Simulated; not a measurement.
Reaction: BOF (SMILES O=BF) + H+ → HBOF+ (SMILES [OH+]=BF)
Each species at its own B3LYP-D3(BJ)/def2-TZVP minimum, one conformer.

Property: proton affinity (enthalpy at 298 K, B3LYP-D3(BJ) rigid-rotor harmonic-oscillator terms), positive where energy is released, in kJ/mol. Radicals and triplets start from unrestricted determinants; spin-orbit coupling is neglected. Correlated methods leave the cores frozen. Rows without X2C or -DK are non-relativistic. CBS(X,Y): correlation extrapolated as X^-3, Hartree-Fock from the larger set (Q,5: extrapolated as (X+1)exp(-9√X)). A bracket is a step between two methods taken in the basis named. The functionals are non-relativistic, so their misses hold any scalar relativity. Double hybrids freeze cores in their MP2 part. 'core' is core correlation in cc-pwCVTZ, 'X2C' scalar relativity in cc-pVTZ-DK, both at CCSD(T).

Compared with CCSD(T)/CBS(cc-pVQZ,cc-pV5Z) + [CCSDT(Q) - CCSD(T)]/cc-pVTZ + core + X2C: 671.7 kJ/mol.

Costs are rough ratios of core time, to one figure, on one kind of shared machine, summed over the single points of the molecules; atoms, geometries and frequencies are left out. The first row took roughly 2 core seconds; short runs hold start-up time.

| level | program | cost relative to the first row | difference (kJ/mol) |
|---|---|---|---|
| PBE/def2-TZVPD | unnamed code | 1 | -2.1 |
| B2GP-PLYP/def2-TZVPD | unnamed code | 2 | -2.4 |
| CCSDT(Q)/cc-pVDZ | unnamed code | 10 | 6.2 |
| CCSD(T)/cc-pVQZ | unnamed code | 20 | 6.1 |
| CCSD(T)/CBS(cc-pVTZ,cc-pVQZ) | unnamed code | 20 | 3.1 |
| CCSD(T)/CBS(cc-pVTZ,cc-pVQZ) + core + X2C | unnamed code | 50 | 2.0 |

The dearest row costs roughly 50 times the first. Costs within a factor of two don't rank. The table holds for this case alone.
